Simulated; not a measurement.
An input meant for YMe3 (C₃H₉Y) (charge 0, singlet).

```yaml
crystal:
  periodic: [false, false, false]
  atoms:
    - {symbol: Y, position_ang: [-0.004983, -0.002081, -0.580142]}
    - {symbol: C, position_ang: [1.503798, -0.001238, -0.049573]}
    - {symbol: H, position_ang: [1.499751, -0.614300, 0.120885]}
    - {symbol: H, position_ang: [1.290390, 0.418747, 0.521862]}
    - {symbol: H, position_ang: [2.051205, 0.312757, -0.510045]}
    - {symbol: C, position_ang: [-0.752606, 1.305029, -0.043204]}
    - {symbol: H, position_ang: [-1.102844, 1.099747, 0.623852]}
    - {symbol: H, position_ang: [-1.121537, 1.386496, -0.494422]}
    - {symbol: H, position_ang: [-0.253394, 1.877905, 0.114540]}
    - {symbol: C, position_ang: [-0.751630, -1.304696, -0.027778]}
    - {symbol: H, position_ang: [-1.490591, -0.988793, 0.143052]}
    - {symbol: H, position_ang: [-0.327288, -1.515733, 0.533356]}
    - {symbol: H, position_ang: [-0.654706, -1.937734, -0.420011]}
basis:
  gaussian: {orbitals: STO-3G}
hamiltonian: {xc: {name: B3LYP5}}
scf: {omitted_lower_state_checks: [starts]}
```

```sh
$ dft run in.yaml --threads 4 --pin off --events-out ev --progress --plain --max-ram 3916MiB
```

Shortened log:

```
Functional definition: B3LYP5
  name "B3LYP5"
  cite "Stephens, Devlin, Chabalowski & Frisch, J. Phys. Chem. 98, 11623 (1994) doi:10.1021/j100096a001"
  cite "Becke, Phys. Rev. A 38, 3098 (1988) doi:10.1103/PhysRevA.38.3098"
  cite "Lee, Yang & Parr, Phys. Rev. B 37, 785 (1988) doi:10.1103/PhysRevB.37.785"
  cite "Vosko, Wilk & Nusair, Can. J. Phys. 58, 1200 (1980) doi:10.1139/p80-159"
  parameter a0 = 0.2
  parameter ax = 0.72
  parameter ac = 0.81
  exchange = (1 - a0 - ax)*slater_x + ax*b88_x + a0*exact_x
  correlation = (1 - ac)*vwn5_c + ac*lyp_c
these checks for a lower state are left out or cut short: starts
630 factors; integrals over basis functions are off by at most 1.3e-4 eV
mean field evaluation 1: about -92891.0182 eV, gradient 3.0e1 eV
mean field evaluation 2: about -92891.6688 eV, gradient 2.6e1 eV
mean field evaluation 4: about -92893.7790 eV, gradient 7.7e-1 eV
mean field evaluation 8: about -92893.7969 eV, gradient 1.6e-2 eV
a density is far from that of the atoms, so the factors are made again for it
686 factors; integrals over basis functions are off by at most 4.0e-5 eV
mean field evaluation 16: about -92893.7969 eV, gradient 1.2e-3 eV
mean field -92893.79688665 eV, -3413.7840699073 hartree, gradient 1.6e-5 eV, S^2 0.000000; 0 other end points of the search recorded, 0 dependent functions left out
reference -92893.79709785 eV, -3413.7840776690 hartree; 33, 33 occupied and 18, 18 virtual orbitals, 686 factors
Total energy: -92893.79709785 eV, -3413.7840776690 hartree
Checks for a lower state left out: starts
```

(1) Something in this input is off. What?

Results:

(1) The geometry is squeezed to about two thirds of its size. The run converged. The result belongs to that input, not to the species as meant.

Cost: the calculation behind this (13 atoms in its input) took 2.1 s of wall time on 4 threads of Arm Neoverse V1. The host was shared with other jobs. The program was a development build.
